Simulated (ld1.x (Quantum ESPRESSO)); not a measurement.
**terbium: TM pseudisation with PBE, scalar-relativistic reference atom.**

ld1.x (Quantum ESPRESSO) 7.5 input, shortened:

```
&input
   title='Tb', zed=65., rel=1, dft='PBE', iswitch=3,
   config='[Xe] 4f9 5d0 6s0 6p0'
 /
 &inputp
   pseudotype=2, tm=.true., lloc=0,
   nlcc=.false.
 /
4
5P  2  1   6.00   0.00  1.85  1.85  0.0
5D  3  2   0.00   0.00  1.95  1.95  0.0
4F  4  3   9.00   0.00  0.80  0.80  0.0
6S  1  0   0.00   0.00  3.00  3.00  0.0
 &test
   configts(1)='4f9 5p6 5d0 6s0 6p0'
 /
```

All-electron outer shells of the reference configuration (PBE, scalar-relativistic, ld1.x):

```tsv
shell	level (eV)	outermost node (bohr)	outermost maximum (bohr)
4d	-160.70	0.26	0.55
5s	-61.42	0.64	1.18
5p	-38.69	0.69	1.35
4f	-16.82	–	0.56
6s	-14.33	1.58	3.08
5d	-13.59	0.78	1.94
6p	-10.06	1.88	3.76
```

Q: Does the generator finish with these settings?

A: No. ld1.x (Quantum ESPRESSO) 7.5 stopped with "run_pseudo: Errors in PS-KS equation": the pseudo-atom solver did not find the valence states with the expected number of nodes, which is the usual sign of a ghost state.

The run behind this lasted 0.54 s of wall time on one thread (processor not recorded).
